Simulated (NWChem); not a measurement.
|  | SMILES | formula | geometry optimised at |
|---|---|---|---|
| A | FC(F)(F)[SiH3] | CH3F3Si | PBE-D3(BJ)/def2-SVP |
| B | C#C/C=C/C#C | C6H4 | PBE-D3(BJ)/def2-SVP |
| C | [CH3][Sn][OH] | CH4OSn, singlet | PBE0/def2-SVP |
| D | [Mo](=[S])([Cl])([Cl])=[NH] | MoNHSCl2 | PBE0/def2-SVP |

Task: Rank by dipole moment, lowest first, as NWChem gives it at LC-wPBE (HJS exchange hole, range parameter 0.4 per bohr)/def2-SVP; def2 core potentials past Kr. Flexible species stand in one conformer each, which need not be the lowest.

Result: B (0.00 D), C (1.54 D), A (2.08 D), D (2.35 D)
